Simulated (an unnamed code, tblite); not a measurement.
Cost and result up the ladder for nido-7,8,9,10-C4B7H11 (C4H11B7) (22 atoms). Charge 0, multiplicity 1. Geometry: PBE-D4/def2-SVP.

```
atom   x (Å)   y (Å)   z (Å)
  C1  -0.838   1.336  -0.341
  C2  -0.903  -1.139  -0.591
  B3   1.514  -0.047   0.103
  B4   0.643  -0.758  -1.261
  B5   0.676   1.009  -1.060
  B6   0.435  -0.171   1.540
  C7  -0.812   0.172  -1.332
  B8   0.542   1.356   0.677
  C9  -0.993  -0.884   0.914
 B10  -1.071   0.723   1.147
 B11   0.502  -1.491   0.353
 H12  -1.267   2.289  -0.674
 H13  -1.427  -1.991  -1.044
 H14   2.718  -0.094   0.169
 H15   1.054  -1.336  -2.233
 H16   1.139   1.728  -1.909
 H17   0.793  -0.394   2.671
 H18  -1.269   0.274  -2.325
 H19   0.988   2.398   1.092
 H20  -1.539  -1.609   1.531
 H21  -1.719   1.259   2.014
 H22   0.835  -2.631   0.556
```

The unnamed code on 4 threads of Intel Xeon on a shared host; xTB runs through tblite. Times are rough, summed over both states, and most runs start from the orbitals of an earlier one. PBE0-D4/def2-TZVP serves as the yardstick here, not as an exact answer. The other state is a doublet.

The xTB rows come from tblite.

Raw xTB energies of ions are shifted by several eV.

| level | functions | wall time |
| --- | --- | --- |
| GFN2-xTB | 55 | – |
| GFN1-xTB | 66 | – |
| PBE-D4/def2-TZVP | 407 | 21 s |
| PBE0-D4/def2-TZVP | 407 | 45 s |
| r2SCANh-D4/def2-TZVP (with forces) | 407 | 66 s |

(1) Estimate what each level gives for the vertical IE (eV).

## Answers

(1) 
```tsv
level	vertical IE (eV)	difference from PBE0-D4/def2-TZVP (eV)
GFN2-xTB	11.98	2.76
GFN1-xTB	13.44	4.22
PBE-D4/def2-TZVP	9.09	-0.13
PBE0-D4/def2-TZVP	9.22	0.00
r2SCANh-D4/def2-TZVP (with forces)	9.12	-0.10
```
